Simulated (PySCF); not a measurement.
Species: WCl2O2(dme), C4H10Cl2O4W (singlet state).
Bonds: W1–Cl2, W1–Cl3, W1–O4, W1–O5, W1–O6, W1–O10, O6–C7, O6–C8, C8–C9, C9–O10, O10–C11. Hydrogens: H12, H13, H14 on C7; H15, H16 on C8; H17, H18 on C9; H19, H20, H21 on C11.

The closed-shell ground state was solved at several levels (PySCF, density fitting, gas phase). Geometry: PBE0-D3(BJ)/def2-SVP; no solvent, vibrations or thermal averaging. Atoms past krypton carry effective core potentials; spin–orbit coupling is left out.

```csv
level,basis functions,HOMO (eV),LUMO (eV),gap (eV),dipole (D)
wB97X-D/def2-SVPD,341,-10.28,-0.31,9.97,8.52
wB97X-D/pcSseg-1 (def2-TZVP on W),274,-10.26,-0.15,10.11,8.83
```

Task: What might PBE0/pcSseg-1 (def2-TZVP on W) (274 basis functions) give for the same quantities?

Result: HOMO -8.36 eV, LUMO -1.89 eV, gap 6.47 eV, dipole 8.71 D.

Task: Over all these levels, which gives the widest orbital gap and which the narrowest?

Result: wB97X-D/pcSseg-1 (def2-TZVP on W) (range-separated hybrid) has the widest, 10.11 eV, and PBE0/pcSseg-1 (def2-TZVP on W) (global hybrid, 25 % exact exchange) the narrowest, 6.47 eV. The two share the basis. From the narrowest to the widest the HOMO moves by -1.90 eV and the LUMO by +1.74 eV.

Task: How far do the dipole and the HOMO energy spread over the levels?

Result: The dipole runs from 8.52 to 8.83 D (mean 8.69 D) and the HOMO from -10.28 to -8.36 eV.

Wall times with 21 atoms in the input: wB97X-D/pcSseg-1 W:def2-TZVP NMR shielding, 46 s; PBE0/pcSseg-1 W:def2-TZVP NMR shielding, 48 s; TDDFT wB97X-D/def2-SVPD, 81 s. They ran on 2 threads of AMD EPYC 9R45. The times give a sense of scale, and aren't a controlled comparison. The hosts were shared, so the times are rough.
